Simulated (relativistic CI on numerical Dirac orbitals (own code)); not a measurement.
# Db⁹⁴⁺: sensitivity of the levels to the model

Base calculation: Dirac-Coulomb-Breit CI, orbitals from a KLI potential per configuration, QED by a radiative potential, unscaled Slater integrals.

CI space (outside the closed core [Ne]): 3s, 3p, 3d, 4s, 4p, 4d, 4f, 5s, 5p, 5d, 5f, 5g, 6s, 6p, 6d, 7s, 7p. Levels of other configurations are missing.

The lowest level and the first level of each name with at least 55 % of one term (blank where a level has no safe partner in the second run):

| Level | Base (eV) | Shift (eV) |
| --- | --- | --- |
| 3s 2S_1/2 | 0.0 | 0.0 |
| 3p 2P°_1/2 | 284.2 | +16.1 |
| 3p 2P°_3/2 | 2432.5 | +16.4 |
| 3d 2D_3/2 | 2720.3 | +21.2 |
| 3d 2D_5/2 | 3139.2 | +20.4 |
| 4s 2S_1/2 | 7944.9 | +12.6 |
| 4p 2P°_1/2 | 8059.6 | +19.1 |
| 4p 2P°_3/2 | 8936.4 | +19.1 |
| 4d 2D_3/2 | 9045.1 | +21.0 |
| 4d 2D_5/2 | 9226.2 | +20.7 |
| 4f 2F°_5/2 | 9276.9 | +21.2 |
| 4f 2F°_7/2 | 9356.9 | +21.0 |
| 5s 2S_1/2 | 11423.9 | +16.9 |
| 5p 2P°_1/2 | 11480.5 | +20.1 |

At this charge energies of transitions that change n are usually good to better than 1 %, and those within a shell (Δn = 0) to a few per cent.

One thing was changed in a second run, which moved the levels as shown. Which?
A. valence Slater integrals scaled by 0.9
B. configuration mixing switched off
C. Breit term removed
D. QED terms removed

D. QED terms removed. QED shifts follow the density of s (and p1/2) electrons at the nucleus, so configurations move by their count of such electrons; where none moves, the smaller shifts of p3/2 electrons and of j = l + 1/2 against j = l − 1/2 set the pattern.

Time and hardware: of two timed runs behind this, the shorter took 0.39 s of wall time and the longer 1.2 s, on one thread (processor not recorded).
